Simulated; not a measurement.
`[CH3][Nb]([CH3])([CH3])=[NH]` at its PBE0-D4/def2-TZVP geometry, where that method's forces vanish. Total charge 0; spin multiplicity 1. Nb takes the def2 core potential.

| atom | x (Å) | y (Å) | z (Å) |
| --- | --- | --- | --- |
| C1 | -1.4628 | -1.3734 | 0.6340 |
| Nb2 | 0.0908 | 0.0602 | 0.2115 |
| C3 | 1.7285 | -0.7801 | -0.9108 |
| C4 | -0.6630 | 1.8894 | -0.6450 |
| N5 | 0.7561 | 0.5025 | 1.7560 |
| H6 | -2.2493 | -0.9448 | 1.2638 |
| H7 | -1.9181 | -1.6973 | -0.3130 |
| H8 | -1.0729 | -2.2580 | 1.1479 |
| H9 | 2.1458 | -1.6651 | -0.4191 |
| H10 | 1.3658 | -1.0774 | -1.9053 |
| H11 | 2.5430 | -0.0606 | -1.0435 |
| H12 | -1.1066 | 1.6689 | -1.6265 |
| H13 | 0.1325 | 2.6284 | -0.7863 |
| H14 | -1.4324 | 2.3479 | -0.0155 |
| H15 | 1.1424 | 0.7594 | 2.6516 |

Question: For each bond, give half the difference of the two atoms' forces along it (eV/Å; positive pushes the atoms apart) under PBE-D4, r2SCAN-D4, B3LYP-D4, ωB97M-V in def2-TZVPP. (An estimate is asked.)

Answer: Computed: 
| bond | length (Å) | PBE-D4 | r2SCAN-D4 | B3LYP-D4 | ωB97M-V |
| --- | --- | --- | --- | --- | --- |
| C1–Nb2 | 2.156 | -0.13 | -0.03 | 0.10 | 0.09 |
| C1–H6 | 1.095 | 0.11 | -0.02 | -0.07 | -0.04 |
| C1–H7 | 1.100 | 0.12 | -0.01 | -0.07 | -0.08 |
| C1–H8 | 1.095 | 0.11 | -0.02 | -0.07 | -0.04 |
| Nb2–C3 | 2.156 | -0.13 | -0.03 | 0.10 | 0.09 |
| Nb2–C4 | 2.156 | -0.13 | -0.03 | 0.10 | 0.09 |
| Nb2–N5 | 1.739 | 0.58 | 0.43 | 0.36 | -0.30 |
| C3–H9 | 1.095 | 0.11 | -0.02 | -0.07 | -0.04 |
| C3–H10 | 1.100 | 0.12 | -0.01 | -0.07 | -0.08 |
| C3–H11 | 1.095 | 0.11 | -0.02 | -0.07 | -0.04 |
| C4–H12 | 1.100 | 0.12 | -0.01 | -0.07 | -0.08 |
| C4–H13 | 1.095 | 0.11 | -0.02 | -0.07 | -0.04 |
| C4–H14 | 1.095 | 0.11 | -0.02 | -0.07 | -0.04 |
| N5–H15 | 1.009 | -0.02 | -0.18 | -0.24 | 0.07 |

B3LYP here is the variant with VWN-RPA as its local correlation; programs differ in this.

Wall times of runs on this molecule (15 atoms): PBE-D4/def2-TZVPP single point, 3.4 s; PBE0-D4/def2-TZVPP single point, 4 s; B3LYP-D4/def2-TZVPP single point, 7 s; B97M-V/def2-TZVPP single point, 11 s; PBE0-D4/def2-TZVP relaxation, 46 s; PBE0-D4/def2-TZVP vibrational analysis, 7 min. They ran on 4 threads of AMD EPYC 7R43. The hosts were shared with other jobs. The program was a development build.
